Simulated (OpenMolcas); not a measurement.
# V2+: ligand-field states by method

V2+ with 6 ligands (cyanide (C-bound)) in octahedral coordination (Oh) at 2.14 Å. A charge of +0.667 e stands 2.4 Å behind each ligand. Ligand basis ANO-RCC-VDZP.

```json
{"Program": "OpenMolcas 26.06", "Basis": "ANO-RCC-VDZP [5s4p2d1f]", "Scalar Hamiltonian": "DKH2, point nucleus", "Active space": "3 electrons in 5 orbitals (3d)", "State averaging": "2S+1 = 4 even, 10 roots; 2S+1 = 2 even, 40 roots", "Spin-orbit coupling": "state interaction with AMFI integrals over the reference wave functions"}
```

I. CASSCF
II. SS-CASPT2, IPEA 0.25 Eh, imaginary shift 0.1 Eh (closed shells correlated: 3s 3p and the ligand valence shells)

Spin-free states (labels of O, the rotations of Oh) in cm-1, each column counted from its own energy of the first state listed:

```json
{"State": "4A2", "Degeneracy": "1", "I": "0", "II": "0"}
{"State": "2E", "Degeneracy": "2", "I": "14266", "II": "7900"}
{"State": "2T1", "Degeneracy": "3", "I": "15084", "II": "8440"}
{"State": "4T2", "Degeneracy": "3", "I": "21240", "II": "26000"}
{"State": "2T2", "Degeneracy": "3", "I": "21630", "II": "13760"}
{"State": "4T1", "Degeneracy": "3", "I": "29814", "II": "32760"}
{"State": "2A1", "Degeneracy": "1", "I": "32714", "II": "30860"}
{"State": "2S+1 = 2", "Degeneracy": "3", "I": "35635", "II": "34780"}
{"State": "2S+1 = 2", "Degeneracy": "3", "I": "35844", "II": "35440"}
{"State": "2E", "Degeneracy": "2", "I": "37062", "II": "35070"}
```

From I to II, I's first state of the same spin (4T2) moves from 21240 to 26000 cm-1, by about +4800 cm-1.

From I to II, I's first state of another spin (2E) moves from 14266 to 7900 cm-1, by about -6400 cm-1.

I: A least-squares ligand-field fit to the states below 45000 cm-1, each weighted by its degeneracy and with a free common offset, gives 10Dq = 21288 cm-1, B = 858 cm-1 and C = 2632 cm-1 (C/B = 3.07), with an rms deviation of 156 cm-1. 

χT at 300 K: I 1.87, II 1.87 cm3 K/mol.

Roots that are degenerate in the reference are averaged as groups; the widest CASPT2 spread within a group is 1300 cm-1 (the 3-fold group of multiplicity 2 near 64800 cm-1 above the lowest state of its run, II). Shifts and gaps below about the spread of the groups concerned are not significant. Over all roots computed the reference weight is 0.55 to 0.57 in II; a low but even weight reflects the number of correlated electrons. Ligand-to-metal charge-transfer states are missing. With cyanide B can be far above the real value. With no ligand orbital active B as a rule stays too high, so bands that hang on it stand too high and its fall with covalency is understated. No π* orbital is active, which lowers the field, and the bond length is a model value, so 10Dq can be off either way by tens of per cent, and charge-transfer states below the high d-d states are missing. Without dynamic correlation the repulsion within the d shell is too large (B by tens of per cent), so at a given field states of lower spin stand too high (holds for I). With one d shell and no ligand orbital active, 10Dq can be off by tens of per cent for divalent 3d ions, low with halides held by bare charges and at times high in hosts (holds for II). The distance lies 1 % under the 2.17 Å that this model takes as the normal distance (a Shannon-type radius plus a fixed donor radius); by an R⁻⁵ law this alone changes a d-shell field by about +7 %. No measured value stands beside these numbers; the geometry is a model, was not optimised and need not be the one that this ion takes.

A state without a sure symmetry label is named by its multiplicity alone.

Run times: of two timed runs behind this (inputs of 13 atoms), the shorter took 54 s of wall time and the longer 11 min, on one thread of Arm Neoverse V1. Launch command: `OMP_NUM_THREADS=1 MOLCAS_MEM=2457 MOLCAS_PROJECT=a pymolcas a.inp > a.log`. The machines were shared with other jobs.
